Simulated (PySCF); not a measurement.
# H$_{2}$AlClGe, SMILES `[AlH2][Ge][Cl]` (charge 0, multiplicity 3)

Calculation: B3LYP-D3(BJ)/def2-TZVP run with PySCF.

```json
{
 "highest_occupied_spin_orbital": "-5.53 eV",
 "dipole_moment": "0.399 e·Å",
 "total_energy": "-2780.9367 Ha",
 "cost": "about 90 core-seconds (a rough figure)"
}
```

```xyz
5

Al    -0.9618    -0.0974    -0.0058
Ge     1.3888    -0.8086     0.3998
Cl     2.8039     0.7678    -0.1828
H     -1.2160     1.3343    -0.6083
H     -2.0150    -1.1960     0.3970
```
Charge 0, spin multiplicity 3.
